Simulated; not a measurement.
Isolated molecules relaxed with PBE0-D4/def2-TZVP; ΔE leaves out vibrations. CCSD(T)/CBS adds triple-zeta CCSD(T) − MP2 to the extrapolated MP2 energy (def2 sets, frozen cores). This one scheme is used for every species. Functionals use def2-TZVPP. Elements past krypton have def2 core potentials. For Br, I outer-core shells are correlated without core-valence functions, which leaves a few kJ/mol of doubt a bond. Scalar relativity is left out up to krypton. One conformer a species, not always the lowest.

`N=C(Br)CO` + HI → `N=C(Br)I` + CH₃OH  (substitution at a C–C bond)

| level | ΔE (kcal/mol) |
| --- | --- |
| CAM-B3LYP-D4 | 14.8 |
| ωB97X-V | 14.7 |
| PBE0 | 14.0 |
| RPA@PBE/def2-TZVPP | 12.4 |

What does CCSD(T)/CBS give? (An estimate is asked.)

The program gave: +12.6 kcal/mol. The listed levels differ from it by 2.2, 2.1, 1.4, -0.2 kcal/mol.

Largest T1 diagnostic among the species: 0.011.

In def2-TZVPP, CCSD(T) changes the Hartree–Fock value by −2.8 kcal/mol (the triples alone add −0.8 kcal/mol) and MP2 changes it by −4.5 kcal/mol. From PBE to PBE0 (25 % exact exchange), in def2-TZVPP and without D4, ΔE moves by +2.2 kcal/mol. At CCSD(T), def2-SVP lies +4.9 kcal/mol from the extrapolated value and def2-TZVPP +1.4 kcal/mol.

CCSD(T)/CBS has its own doubt, a few kJ/mol and more with outer-core shells, so smaller differences from it don't rank the levels.

Wall times of runs on species here (2 to 9 atoms): PBE0-D4/def2-TZVPP single point (4 runs), 0.35 to 3.3 s each; PBE0-D4/def2-TZVP vibrational analysis (4 runs), 3.6 s to 2.5 min each. They ran on 2 to 4 threads of Arm Neoverse V1 or Intel Xeon Platinum 8488C (where recorded). Some hosts were shared with other jobs. The program was a development build.
